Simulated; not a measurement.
`C#C[SiH2]O` and `C#C[SiH2]S` differ in one atom or group.

PBE0-D4/def2-TZVP geometries, multiplicity 1. Each molecule was computed in one conformer, which needn't be the lowest.

```json
{"property": "LUMO energy (ωB97M-V/def2-TZVPP) / eV", "`C#C[SiH2]O`": "1.30"}
{"property": "LUMO energy (B3LYP/def2-TZVPP) / eV", "`C#C[SiH2]O`": "-0.81"}
{"property": "size of the dipole moment (PBE/def2-TZVPP) / D", "`C#C[SiH2]O`": "1.56"}
{"property": "HOMO energy (B3LYP/def2-TZVPP) / eV", "`C#C[SiH2]O`": "-8.06"}
{"property": "HOMO–LUMO gap (PBE0/def2-TZVPP) / eV", "`C#C[SiH2]O`": "7.71"}
{"property": "LUMO energy (PBE/def2-TZVPP) / eV", "`C#C[SiH2]O`": "-1.50"}
```

Task: What does the change do to each property? (Estimate.)

Result: the program gave:
```tsv
property	`C#C[SiH2]S`	shift
LUMO energy (ωB97M-V/def2-TZVPP) / eV	1.34	0.04
LUMO energy (B3LYP/def2-TZVPP) / eV	-0.78	0.03
size of the dipole moment (PBE/def2-TZVPP) / D	0.67	-0.89
HOMO energy (B3LYP/def2-TZVPP) / eV	-7.28	0.78
HOMO–LUMO gap (PBE0/def2-TZVPP) / eV	6.96	-0.75
LUMO energy (PBE/def2-TZVPP) / eV	-1.50	0.00
```

Dipoles are sizes alone; their direction can turn.

B3LYP here is the variant with VWN-RPA as its local correlation; programs differ in this.

Positive LUMOs are unbound, so they and the gaps depend on the basis.

Wall times of runs on species here (8 atoms): PBE0-D4/def2-TZVPP single point (2 runs), 2.6 to 3.2 s each; B97M-V/def2-TZVPP single point (2 runs), 8 to 12 s each; PBE0-D4/def2-TZVP relaxation (2 runs), 22 s each; PBE0-D4/def2-TZVP vibrational analysis (2 runs), 1.7 to 2 min each. They ran on 2 threads of Arm Neoverse V1. The hosts were shared, and the program was a development build.
